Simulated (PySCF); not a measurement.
C₆H₈F₃P.
Atom-mapped SMILES: `[CH2:1]=[P@@:2]1([C:3]([F:4])=[C:5]([F:6])[F:7])[CH2:8][C@H:9]1[CH3:10]` (hydrogens: H11, H12 on C1; H13, H14 on C8; H15 on C9; H16, H17, H18 on C10)

All values: PBE0/pcSseg-1 (PySCF, non-relativistic), on one gas-phase PBE0-D3(BJ)/def2-SVP geometry that isn't relaxed in the solvent. The solvent is an IEF-PCM continuum (cavity from Bondi-type radii × 1.2). Specific hydrogen bonds and non-electrostatic terms are outside this model.

Gas phase at PBE0/pcSseg-1: HOMO -5.58 eV, LUMO -0.38 eV, dipole 2.29 D.

Task: What does the continuum do to the energy, the frontier levels and the dipole at PBE0/pcSseg-1 in chloroform and dichloromethane?

Result: 
```csv
solvent,ε,E(solvent) − E(gas) (kcal/mol),polarisation term (kcal/mol),distortion of the solute (kcal/mol),HOMO (eV),LUMO (eV),dipole (D)
chloroform,4.711,-3.36,-3.75,0.39,-5.67,-0.31,2.94
dichloromethane,8.93,-4.06,-4.66,0.60,-5.70,-0.30,3.09
```

The first energy column is the sum of the next two and covers electrostatics alone. From chloroform to dichloromethane the lowering changes by a factor 1.21, Onsager's factor (ε − 1)/(2ε + 1) by 1.18 and ε itself by 1.9.

Task: Which radius a makes the point-dipole formula ΔE = −[(ε − 1)/(2ε + 1)]·μ²/a³ give the value in dichloromethane, with the gas-phase dipole?

Result: μ = 0.903 au and |ΔE| = 0.00646 Eh give a = 1.99 Å; the farthest nucleus lies 4.05 Å from the centroid of the nuclei, so such a sphere wouldn't even hold the nuclei. The formula assumes a rigid point dipole at the centre of a sphere.

Task: Which IAO charges (PBE0/pcSseg-1) respond most in chloroform (means over atoms taken as equivalent)?

Result: 
```csv
atoms,environment,gas (e),solvent (e),change
C1,carbon bonded to P and 2 H,-0.908,-0.934,-0.026
H15,methine hydrogen,+0.157,+0.166,+0.009
H13,methylene hydrogen,+0.170,+0.176,+0.006
C5,=CF2 carbon,+0.526,+0.532,+0.006
H14,methylene hydrogen,+0.173,+0.178,+0.005
C9,sp3 carbon bound to phosphorus,-0.270,-0.266,+0.004
F4,vinyl fluorine,-0.257,-0.261,-0.004
C3,vinylic C–F carbon,-0.090,-0.086,+0.004
```

Task: Which Mayer bond orders change most in chloroform?

Result: 
```json
{"bond": "C1–P2", "length (Å)": "1.667", "gas": "1.672", "solvent": "1.638", "change": "-0.034"}
{"bond": "P2–C3", "length (Å)": "1.838", "gas": "0.809", "solvent": "0.820", "change": "+0.011"}
{"bond": "P2–C8", "length (Å)": "1.810", "gas": "0.932", "solvent": "0.941", "change": "+0.009"}
{"bond": "C3–F4", "length (Å)": "1.339", "gas": "0.917", "solvent": "0.911", "change": "-0.006"}
{"bond": "C9–P2", "length (Å)": "1.832", "gas": "0.880", "solvent": "0.885", "change": "+0.005"}
{"bond": "C9–H15", "length (Å)": "1.096", "gas": "0.927", "solvent": "0.923", "change": "-0.004"}
{"bond": "C8–H14", "length (Å)": "1.094", "gas": "0.939", "solvent": "0.935", "change": "-0.004"}
{"bond": "C3–C5", "length (Å)": "1.336", "gas": "1.682", "solvent": "1.685", "change": "+0.003"}
```

Shape of the structure used: `[CH2:1]=[P@@:2]1([C:3]([F:4])=[C:5]([F:6])[F:7])[CH2:8][C@H:9]1[CH3:10]`: C1–P2–C3–F4 98°.

Cost: 3 timed runs behind this (PBE0/pcSseg-1 NMR shielding; inputs of 18 atoms) needed 72 to 77 s of wall time each, on one thread of Arm Neoverse N1. The hosts were shared with other jobs.
